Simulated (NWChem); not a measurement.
Molecule: CH6AsBO; SMILES [AsH2]BOC

```xyz
10

B      0.5463    -0.6550    -0.0518
As    -0.0529     1.2871     0.0366
H     -1.2637     1.1286    -0.8689
H      0.8759     1.7502    -1.0752
H      1.7312    -0.9311    -0.0502
O     -0.3750    -1.6262    -0.0013
C     -0.0550    -2.9967     0.0498
H     -0.4724    -3.4315     0.9706
H     -0.5116    -3.5067    -0.8119
H      1.0352    -3.1586     0.0331
```
Atoms are numbered in this order, from 1.

Program: NWChem. Coordinates come from a PBE0/def2-SVP optimisation. GIAO values for the isolated, static molecule; σ is the absolute isotropic shielding, δ = σ(reference) − σ with the isolated reference molecule computed at the same levels (11B: boron trifluoride, 13C: tetramethylsilane, 1H: tetramethylsilane, 17O: water).

For level PBE/pcSseg-1:

- δ B1 (ppm) = 49.0
- σ As2 (ppm) = 1776.2
- δ O6 (ppm) = 230.9

**Question.** What are these values for level KT2/pcSseg-1?

**Answer.** 
* **δ B1 (ppm)**: 46.0
* **σ As2 (ppm)**: 1832.1
* **δ O6 (ppm)**: 217.2
